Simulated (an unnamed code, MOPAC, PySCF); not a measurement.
Dimer: GeH4 (SMILES [GeH4]) (first 5 atoms) with H4OSi (SMILES O[SiH3]); geometry from B3LYP-D3(BJ)/def2-TZVP, rigid monomers moved along the line of their centres of mass till Ge1···O6 is 2.93 Å.
(charge 0, multiplicity 1):
```json
[
 {"atom": "Ge", "x (Å)": "0.3934", "y (Å)": "-0.3922", "z (Å)": "0.4431"},
 {"atom": "H", "x (Å)": "-0.9029", "y (Å)": "-1.1927", "z (Å)": "0.6254"},
 {"atom": "H", "x (Å)": "1.3711", "y (Å)": "-0.7001", "z (Å)": "1.5841"},
 {"atom": "H", "x (Å)": "0.0843", "y (Å)": "1.1101", "z (Å)": "0.4010"},
 {"atom": "H", "x (Å)": "1.0438", "y (Å)": "-0.8014", "z (Å)": "-0.8926"},
 {"atom": "O", "x (Å)": "-0.8536", "y (Å)": "0.3802", "z (Å)": "2.9843"},
 {"atom": "Si", "x (Å)": "-0.0801", "y (Å)": "0.2644", "z (Å)": "4.4426"},
 {"atom": "H", "x (Å)": "-1.7555", "y (Å)": "0.7082", "z (Å)": "2.9632"},
 {"atom": "H", "x (Å)": "0.0305", "y (Å)": "1.5880", "z (Å)": "5.1035"},
 {"atom": "H", "x (Å)": "1.2629", "y (Å)": "-0.2647", "z (Å)": "4.1404"},
 {"atom": "H", "x (Å)": "-0.7945", "y (Å)": "-0.6539", "z (Å)": "5.3631"}
]
```

Counterpoise-corrected where a basis set is named; no monomer relaxation. Rows marked so take none.

Rows in 3-21G carry no dispersion term and start afresh at each structure; the Pople sets are all-electron and without relativity. The state reached by AM1 isn't checked.

The values were computed with the unnamed code (Gaussian orbitals); MOPAC for AM1 (differences of heats of formation); PySCF for 3-21G rows, the dispersion terms. Values without a source in brackets are computed.

**Question.** One of these levels gives -0.80 kcal/mol for the interaction energy. Name it.
A) PBE-D3(BJ)/def2-TZVPPD
B) AM1
C) HF/3-21G (no counterpoise)
D) HF/def2-TZVPPD

**Answer.** A, PBE-D3(BJ)/def2-TZVPPD. The others give 0.27 (AM1), -4.07 (HF/3-21G (no counterpoise)), 2.20 (HF/def2-TZVPPD)

The unnamed code is a program for electronic structure.
